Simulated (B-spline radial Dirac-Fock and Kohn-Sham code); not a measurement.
Elastic scattering of 50 eV electrons by atomic radium

The computed values come from a radial finite-basis atomic code: relativistic (Dirac) partial waves in the static field of the Dirac-Fock atom with Furness-McCarthy exchange, without polarisation or absorption potentials. Below a few hundred eV the neglected polarisation potential matters, most of all at small angles.

Input file task.json (cfg lists n, l and occupation; rrms is the nuclear radius in fm):

```json
{"items": [{
  "Z": 88,
  "q": 0,
  "cfg": [[1, 0, 2], [2, 0, 2], [2, 1, 6], [3, 0, 2], [3, 1, 6], [3, 2, 10], [4, 0, 2], [4, 1, 6], [4, 2, 10], [4, 3, 14], [5, 0, 2], [5, 1, 6], [5, 2, 10], [6, 0, 2], [6, 1, 6], [7, 0, 2]],
  "A": 226,
  "rrms": 5.7211,
  "do": "elastic",
  "energies": [[50, 0]],
  "theta": [0, 1, 2, 3, 5, 7, 10, 15, 20, 25, 30, 40, 50, 60, 70, 80, 90, 100, 110, 120, 130, 140, 150, 160, 170, 180]
}]}
```

Command: `python xray2_run.py task.json out`

```
θ (°)  dσ/dΩ (Å²/sr)  Sherman function
    0           65.5             0.000
    1           65.1             0.001
    2           63.9             0.001
    3           61.9             0.002
    5           56.0             0.003
    7           48.2             0.005
   10           35.4             0.007
   15           17.2             0.014
   20           6.76             0.023
   25           2.22             0.024
   30          0.671            -0.040
   40          0.197            -0.407
   50          0.173            -0.131
   60          0.193             0.361
   70          0.271             0.457
   80          0.211             0.483
   90         0.0557             0.314
  100          0.165            -0.455
  110          0.644            -0.184
  120           1.02            -0.096
  130          0.779            -0.055
  140          0.187            -0.007
  150          0.177             0.027
  160           1.31            -0.006
  170           2.94            -0.004
  180           3.71             0.000
```

Task: What integrated cross sections go with this distribution?

Result: The total elastic cross section is 15.6 Å², the first transport cross section 7.13 Å² and the second, weighted with (3/2) sin²θ, 5.12 Å². The mean deflection is ⟨1 − cos θ⟩ = 0.457, and 24 % of the collisions scatter beyond 90°.

On this grid of angles the cross section has minima near 50°, 90°, 150°, from interference among the few low partial waves with large phase shifts.
